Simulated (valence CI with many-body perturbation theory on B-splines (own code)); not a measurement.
**Forbidden lines of Bh XXVI**

Calculated by valence CI with perturbative core correlation (CI+MBPT): four valence electrons over a frozen Dirac-Fock core [Xe] 4f14 5d10, a basis of 7 s, 7 p, 7 d, 7 f, 4 g, 2 h functions for each j, with the one-electron correlation potential Σ1 (screened to all orders), the two-electron term Σ2, the three-electron term Σ3, Breit, model QED; selected single and double excitations, second order for the rest, scaled by the run's own slope (own B-spline code, finite nucleus).

No measured spectrum was set against this ion. As an estimate, terms of the open shell hold to a few per cent of their energy, and close levels can change places; configurations with another count of f electrons can be misplaced by thousands of cm⁻¹. The start configuration was taken from a lighter ion of the sequence.

Lines 1 to 50 of 120 in falling wavelength, among levels below 301950 cm⁻¹, chosen from the decays that carry over 1 % of a level's rate. Wavelengths and rates use the calculated energies, so an error of 2000 cm⁻¹ moves a line at 11480 Å by 23 % and its rate by three times that or more. Electric multipoles are in the length gauge, E1 and E2 with the static RPA response of the core. Weak lines are less certain than strong ones. Lines between different terms over intervals too small for the method are left out, as are lines whose strength nearly cancels. Where a level lies close to another of its J and parity, the split of strength between their lines is uncertain.

Levels are named by their leading jj configuration (3d3/2^4 stands for four electrons in 3d with j = 3/2), which in mixed levels can hold well under half, so a name can repeat and another be missing. Letters in brackets count levels of one name in rising energy.

```tsv
λ vac (Å)	Upper	Lower	Type	A (s⁻¹)	Branch %
11480	(5f5/2^2 5f7/2 6s) J=0	(5f5/2^2 5f7/2 6s) J=1 [a]	M1	2.94e+01	2.8
8981	(5f5/2^3 6s) J=5	(5f5/2^3 6s) J=4	M1	4.55e+01	18.2
7605	(5f5/2^2 5f7/2 6s) J=7 [b]	(5f5/2^2 5f7/2 6s) J=6 [b]	M1	8.93e+00	1.5
7542	(5f5/2^2 5f7/2 6s) J=8	(5f5/2^2 5f7/2 6s) J=7 [a]	M1	5.17e+01	100.0
7395	(5f5/2^2 6s^2) J=2	(5f5/2^2 6s^2) J=4	E2	1.67e-03	100.0
6423	(5f5/2^3 5f7/2) J=6 [a]	(5f5/2^3 5f7/2) J=5 [a]	M1	1.25e+02	3.0
6018	(5f5/2^2 5f7/2^2) J=10	(5f5/2^2 5f7/2^2) J=9	M1	4.49e+01	1.4
5138	(5f5/2 5f7/2 6s^2) J=2	(5f5/2 5f7/2 6s^2) J=3	M1	5.72e+01	1.4
5120	(5f5/2^2 5f7/2 6s) J=7 [a]	(5f5/2^2 5f7/2 6s) J=6 [a]	M1	2.84e+02	98.6
4700	(5f5/2^2 5f7/2 6s) J=7 [b]	(5f5/2^2 5f7/2 6s) J=7 [a]	M1	1.60e+01	2.6
4591	(5f5/2 5f7/2^2 6s) J=8 [b]	(5f5/2 5f7/2^2 6s) J=7 [b]	M1	5.63e+01	3.0
4185	(5f5/2^2 5f7/2 6s) J=6 [b]	(5f5/2^2 5f7/2 6s) J=5 [a]	M1	7.10e+01	2.4
4034	(5f5/2 5f7/2 6s^2) J=6	(5f5/2 5f7/2 6s^2) J=5	M1	1.76e+02	24.6
3880	(5f5/2 5f7/2^2 6s) J=9	(5f5/2 5f7/2^2 6s) J=8 [a]	M1	1.60e+02	16.2
3866	(5f5/2 5f7/2^2 6s) J=8 [a]	(5f5/2^2 5f7/2 6s) J=7 [b]	M1	1.40e+02	9.0
3676	(5f5/2 5f7/2^2 6s) J=7 [a]	(5f5/2^2 5f7/2 6s) J=6 [b]	M1	8.02e+01	1.5
3345	(5f5/2^3 5f7/2) J=1 [a]	(5f5/2^4) J=2	M1	6.34e+02	1.3
3284	(5f5/2^2 5f7/2 6s) J=4 [c]	(5f5/2^3 6s) J=3	M1	8.14e+02	9.1
3218	(5f5/2^2 5f7/2 6s) J=2 [a]	(5f5/2^3 6s) J=2 [a]	M1	2.00e+02	2.6
3124	(5f5/2^2 5f7/2 6s) J=3 [a]	(5f5/2^3 6s) J=2 [a]	M1	4.41e+02	4.1
3092	(5f5/2 5f7/2 6s^2) J=1	(5f5/2^2 6s^2) J=0	M1	4.79e+02	4.5
3047	(5f5/2 5f7/2^2 6s) J=6 [a]	(5f5/2^2 5f7/2 6s) J=6 [b]	M1	2.23e+02	4.8
3043	(5f5/2 5f7/2^2 6s) J=5 [a]	(5f5/2^2 5f7/2 6s) J=4 [c]	M1	4.25e+02	1.4
2977	(5f5/2 5f7/2^2 6s) J=8 [b]	(5f5/2 5f7/2^2 6s) J=8 [a]	M1	8.49e+01	4.5
2951	(5f5/2 5f7/2^2 6s) J=8 [a]	(5f5/2^2 5f7/2 6s) J=8	M1	6.10e+02	39.3
2948	(5f7/2^2 6s^2) J=6	(5f5/2 5f7/2 6s^2) J=6	M1	3.08e+02	6.3
2942	(5f5/2^2 5f7/2^2) J=7 [a]	(5f5/2^3 5f7/2) J=7	M1	6.40e+02	3.8
2940	(5f7/2^3 6s) J=8	(5f5/2 5f7/2^2 6s) J=7 [b]	M1	5.00e+01	1.1
2923	(5f5/2^3 5f7/2) J=5 [a]	(5f5/2^4) J=4	M1	1.68e+03	43.0
2916	(5f5/2^2 5f7/2 6s) J=6 [a]	(5f5/2^3 6s) J=5	M1	1.75e+03	98.6
2830	(5f5/2 5f7/2^2 6s) J=7 [a]	(5f5/2^2 5f7/2 6s) J=7 [a]	M1	3.06e+02	5.8
2799	(5f5/2^2 5f7/2^2) J=8 [a]	(5f5/2^3 5f7/2) J=8	M1	1.02e+03	3.9
2794	(5f5/2^2 5f7/2 6s) J=2 [a]	(5f5/2^3 6s) J=1	M1	5.38e+02	7.1
2705	(5f5/2^2 6s^2) J=0	(5f5/2^2 6s^2) J=2	E2	9.83e-01	1.0
2654	(5f5/2 5f7/2^2 6s) J=7 [b]	(5f5/2^2 5f7/2 6s) J=7 [b]	M1	6.58e+02	23.7
2628	(5f5/2^2 5f7/2 6s) J=5 [a]	(5f5/2^3 6s) J=5	M1	6.01e+01	2.7
2575	(5f5/2^3 5f7/2) J=3 [b]	(5f5/2^4) J=2	M1	1.62e+03	1.9
2564	(5f5/2^2 5f7/2^2) J=8 [a]	(5f5/2^3 5f7/2) J=7	M1	5.19e+02	2.0
2557	(5f5/2^2 5f7/2^2) J=7 [a]	(5f5/2^3 5f7/2) J=6 [a]	M1	1.28e+03	7.6
2519	(5f5/2 5f7/2^2 6s) J=0	(5f5/2^2 5f7/2 6s) J=1 [b]	M1	1.36e+03	2.2
2477	(5f5/2 5f7/2 6s^2) J=3	(5f5/2^2 6s^2) J=2	M1	1.23e+03	81.8
2451	(5f5/2^2 5f7/2 6s) J=7 [b]	(5f5/2^2 5f7/2 6s) J=6 [a]	M1	8.99e+01	14.7
2430	(5f5/2 5f7/2^2 6s) J=6 [a]	(5f5/2^2 5f7/2 6s) J=5 [b]	M1	1.48e+02	3.2
2388	(5f7/2^2 6s^2) J=2	(5f5/2 5f7/2 6s^2) J=1	M1	4.81e+02	2.4
2377	(5f5/2 5f7/2^2 6s) J=4 [b]	(5f5/2^2 5f7/2 6s) J=3 [b]	M1	6.72e+02	1.6
2355	(5f5/2 5f7/2^3) J=8 [a]	(5f5/2^2 5f7/2^2) J=8 [a]	M1	1.72e+03	1.4
2353	(5f5/2^2 5f7/2 6s) J=3 [c]	(5f5/2^3 6s) J=2 [b]	M1	6.57e+02	1.9
2322	(5f5/2 5f7/2^3) J=10	(5f5/2^2 5f7/2^2) J=10	M1	5.84e+02	2.8
2297	(5f5/2^3 5f7/2) J=2 [b]	(5f5/2^4) J=2	M1	3.40e+02	1.2
2289	(5f5/2 5f7/2^3) J=9	(5f5/2^2 5f7/2^2) J=8 [b]	M1	9.82e+02	1.3
```

Run time: the calculation behind this needed 8.8 min of wall time on one thread of Intel Xeon at 2.3 GHz. The host was shared, so the time is rough.
